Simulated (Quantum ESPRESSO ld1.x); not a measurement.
The numbers below are computed, except where a source is named.
Fr, 87 electrons, occupied as [Rn] 7s0.5 7p0.5 (fractional occupations, a model configuration). Level of theory: Dirac Kohn-Sham, exchange-only PBE, spin-unpolarised, spherical densities, point nucleus; open shells fill j = l - 1/2 first (ld1.x of Quantum ESPRESSO 7.5).

Unscreened Slater integrals over Kohn-Sham orbitals (cm^-1). Large and small components are both included. Empty in this configuration: 7p3/2.

integral,value
"F0(7p3/2,7p3/2)",20398
"F2(7p3/2,7p3/2)",10591
"F0(7p3/2,7p1/2)",21858
"G2(7p3/2,7p1/2)",10905
"F0(7p3/2,7s1/2)",24733
"G1(7p3/2,7s1/2)",10577
"F0(7p3/2,6p3/2)",26769
"F2(7p3/2,6p3/2)",4058.4
"G0(7p3/2,6p3/2)",683.32
"G2(7p3/2,6p3/2)",889.10
"F0(7p3/2,6p1/2)",26936
"G2(7p3/2,6p1/2)",927.90
"F0(7p1/2,7p1/2)",23786
"F0(7p1/2,7s1/2)",27887
"G1(7p1/2,7s1/2)",15439
"F0(7p1/2,6p3/2)",31059
"G2(7p1/2,6p3/2)",1212.7
"F0(7p1/2,6p1/2)",31279
"G0(7p1/2,6p1/2)",773.78
"F0(7s1/2,7s1/2)",35833
"F0(7s1/2,6p3/2)",44747
"G1(7s1/2,6p3/2)",5015.6
"F0(7s1/2,6p1/2)",45339
"G1(7s1/2,6p1/2)",2868.2
"F0(6p3/2,6p3/2)",83607
"F2(6p3/2,6p3/2)",45040
"F0(6p3/2,6p1/2)",89003
"G2(6p3/2,6p1/2)",45916
"F0(6p1/2,6p1/2)",95952

Timing: the run behind this took 1.8 s (wall time) on one thread (processor not recorded).
